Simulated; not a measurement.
C₂₁H₂₈, a nanocrystal cut from hexagonal diamond, relaxed as a singlet with RKS PBE-D4/def2-SVP, starting from the GFN2-xTB geometry. Force threshold 0.03 eV/Å.

Single mean-field runs in def2-SVP are fitted with def2-universal-jkfit.

Start:

```xyz
49

C     1.2723    2.7732   -0.3806
C    -0.0974    2.2468    0.0685
C    -0.9110    0.6534   -2.3674
C    -2.2965    0.2299   -1.8679
C     1.5418    0.7752   -1.8295
C     2.1796    1.5872   -0.7043
C     0.1797    0.2092   -1.3799
C    -0.1202    0.7113    0.0515
C    -2.1357   -0.6333   -0.6213
C    -1.4966    0.1821    0.5037
C     2.3396    0.7371    0.5544
C     0.9757    0.1713    0.9992
C     0.7029    0.5778    2.4564
C    -1.3380   -0.6712    1.7631
C    -0.7087    0.1562    2.8790
C     0.1584   -1.3335   -1.3724
C    -1.2370   -1.8335   -0.9232
C     1.2347   -1.8764   -0.4429
C     0.9394   -1.3707    0.9620
C    -1.1438   -2.6884    0.3397
C    -0.4501   -1.8709    1.4286
H     1.1731    3.4077   -1.2636
H     1.7308    3.3773    0.4048
H    -0.8860    2.6244   -0.5821
H    -0.3325    2.5978    1.0730
H    -0.8698    1.7316   -2.5215
H    -0.6959    0.1878   -3.3324
H    -2.9048    1.1034   -1.6246
H    -2.8275   -0.3350   -2.6365
H     1.4031    1.4276   -2.6949
H     2.2143   -0.0233   -2.1461
H     3.1606    1.9527   -1.0264
H    -3.1198   -0.9887   -0.2952
H    -2.1557    1.0268    0.7369
H     2.7574    1.3625    1.3470
H     3.0590   -0.0639    0.3789
H     0.8380    1.6519    2.5853
H     1.4510    0.0881    3.0848
H    -2.3239   -1.0255    2.0859
H    -1.3333    1.0306    3.0738
H    -0.6762   -0.4339    3.7971
H     0.3602   -1.6811   -2.3923
H    -1.6936   -2.4258   -1.7234
H     2.2193   -1.5459   -0.7679
H     1.2538   -2.9664   -0.4662
H     1.7108   -1.7442    1.6452
H    -2.1503   -2.9577    0.6715
H    -0.6126   -3.6210    0.1476
H    -0.3388   -2.4902    2.3248
```

**Question.** Estimate the energy that the relaxation releases and the steps that it takes.

**Answer.** 0.26 eV, in 3 steps; 16 s on 2 threads of AMD EPYC 7R13 on a shared host and a share (18 GiB) of an NVIDIA H100 80GB HBM3. No frequencies were taken in this run, so the end may be a saddle point.

**Question.** Does the start keep its bonding and symmetry?

**Answer.** By distances, no bond broke or formed. The bond that changes most is C19–C21, from 1.55 to 1.58 Å (atoms count from 1). Point group Cs at the start, Cs at the end, both within 0.05 Å.

**Question.** Predict the relaxed structure.

**Answer.** 
```xyz
49

C     1.2864    2.7917   -0.3859
C    -0.0964    2.2613    0.0679
C    -0.9203    0.6695   -2.3772
C    -2.3174    0.2311   -1.8794
C     1.5673    0.7789   -1.8431
C     2.2072    1.6024   -0.7130
C     0.1849    0.2112   -1.4017
C    -0.1254    0.7192    0.0533
C    -2.1630   -0.6422   -0.6303
C    -1.5214    0.1687    0.5116
C     2.3681    0.7408    0.5506
C     0.9930    0.1730    1.0138
C     0.7014    0.5928    2.4704
C    -1.3547   -0.6803    1.7861
C    -0.7182    0.1556    2.9009
C     0.1613   -1.3468   -1.3828
C    -1.2603   -1.8569   -0.9256
C     1.2445   -1.8864   -0.4461
C     0.9478   -1.3840    0.9686
C    -1.1573   -2.7170    0.3441
C    -0.4675   -1.8944    1.4442
H     1.1878    3.4424   -1.2802
H     1.7518    3.4152    0.4063
H    -0.9071    2.6457   -0.5835
H    -0.3490    2.6194    1.0865
H    -0.8724    1.7687   -2.5172
H    -0.6914    0.2309   -3.3722
H    -2.9449    1.1138   -1.6328
H    -2.8626   -0.3316   -2.6657
H     1.4402    1.4268   -2.7365
H     2.2494   -0.0388   -2.1576
H     3.2003    1.9767   -1.0393
H    -3.1606   -1.0044   -0.2981
H    -2.1862    1.0298    0.7476
H     2.8105    1.3615    1.3587
H     3.0941   -0.0791    0.3677
H     0.8345    1.6880    2.5848
H     1.4784    0.1282    3.1146
H    -2.3548   -1.0425    2.1108
H    -1.3594    1.0389    3.1065
H    -0.6861   -0.4343    3.8407
H     0.3598   -1.6924   -2.4208
H    -1.7173   -2.4525   -1.7442
H     2.2485   -1.5562   -0.7768
H     1.2801   -2.9935   -0.4755
H     1.7275   -1.7570    1.6681
H    -2.1744   -3.0136    0.6797
H    -0.6109   -3.6608    0.1464
H    -0.3458   -2.5173    2.3558
```
Bond lengths: 28 × C–C 1.53 to 1.58 Å; 28 × C–H 1.11 Å.
